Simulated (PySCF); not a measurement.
From one molecule to another.

First species: CH9PSSi2.
Z-matrix (Å and degrees, GFN2-xTB geometry), rows numbered from 1:
```
C 
S   1  1.8203
Si  2  2.1443  1  100.79
P   3  2.2322  2  109.31  1   -40.52
Si  4  2.2385  3  101.94  2   -68.03
H   1  1.0855  2  109.49  3   -73.51
H   1  1.0879  2  109.58  3    47.77
H   1  1.0846  2  106.98  3   167.20
H   3  1.4638  2  109.44  1    76.28
H   3  1.4580  2  102.72  1  -165.28
H   4  1.3770  3   93.57  2  -165.48
H   5  1.4619  4  105.68  3  -168.16
H   5  1.4610  4  106.46  3    73.53
H   5  1.4644  4  112.61  3   -47.59
```

Second species: C7H12O2Si.
Geometry (GFN2-xTB, Å), atoms numbered from 1 in this order:
```
atom  x, y, z in Å
C1     2.8669    0.1199    1.2041
C2     1.6637    0.5434    0.3702
C3     0.7007   -0.6214    0.1392
C4    -0.5138   -0.2397   -0.7030
Si5   -1.5927   -1.7570   -1.1684
C6    -1.4009    0.7851   -0.0253
C7    -1.4747    0.9074    1.2726
O8    -1.5533    1.0362    2.4224
C9    -2.2175    1.6210   -0.8932
O10   -2.2214    1.5307   -2.0968
H11    3.4165   -0.6758    0.7058
H12    3.5407    0.9595    1.3566
H13    2.5461   -0.2445    2.1777
H14    2.0055    0.9224   -0.5960
H15    1.1425    1.3581    0.8788
H16    0.3710   -1.0168    1.1040
H17    1.2397   -1.4216   -0.3742
H18   -0.1678    0.2335   -1.6273
H19   -2.7399   -1.3302   -1.9578
H20   -0.7426   -2.6881   -1.9109
H21   -2.0372   -2.3668    0.0890
H22   -2.8418    2.3640   -0.3683
```

Levels: PBE0/pcSseg-1 for dipole moment, HOMO energy, LUMO energy and HOMO–LUMO gap; GFN2-xTB for rotational constant A and rotational constant C. Geometries: GFN2-xTB. All species are isolated and taken at one optimised geometry, non-relativistic unless stated. Electronic properties by PySCF.

Dipoles, sizes and rotational constants follow the conformer. The torsions of the flexible species, by atom-mapped SMILES:
- `[CH3:1][S:2][SiH2:3][PH:4][SiH3:5]`: C1–S2–Si3–P4 -41°, S2–Si3–P4–Si5 -68°
- `[CH3:1][CH2:2][CH2:3][C@@H:4]([SiH3:5])[C:6](=[C:7]=[O:8])[CH:9]=[O:10]`: C1–C2–C3–C4 180°, C2–C3–C4–Si5 173°, C3–C4–C6–C7 -27°, C4–C6–C9–O10 0°

Values for the first species:

* Dipole moment: 1.13 D
* HOMO energy: -6.85 eV
* LUMO energy: -0.13 eV
* HOMO–LUMO gap: 6.72 eV
* Rotational constant A: 2.657 GHz
* Rotational constant C: 1.005 GHz

Question: Estimate the same properties for the second species, and the change in each.

Answer: 
| property | first | second | second less first |
| --- | --- | --- | --- |
| dipole moment | 1.13 D | 2.05 D | +0.92 D |
| HOMO energy | -6.85 eV | -7.18 eV | -0.33 eV |
| LUMO energy | -0.13 eV | -1.80 eV | -1.67 eV |
| HOMO–LUMO gap | 6.72 eV | 5.38 eV | -1.34 eV |
| rotational constant A | 2.657 GHz | 1.207 GHz | -1.450 GHz |
| rotational constant C | 1.005 GHz | 0.643 GHz | -0.362 GHz |

On the first: A dipole of 1.13 D is allowed in C1, and pure rotational transitions are dipole-allowed. The dipole matches unit charges of opposite sign 0.24 Å apart (1 e·Å = 4.8032 D).

On the second: In atomic units the dipole is 0.81 e·bohr (1 au = 2.5417 D).

Time and hardware: of two timed runs behind this (PBE0/pcSseg-1 NMR shielding; inputs of 14 to 22 atoms), the shorter took 15 s of wall time and the longer 78 s, on one thread of Arm Neoverse V2 or Intel Xeon Platinum 8259CL. The hosts were shared with other jobs.
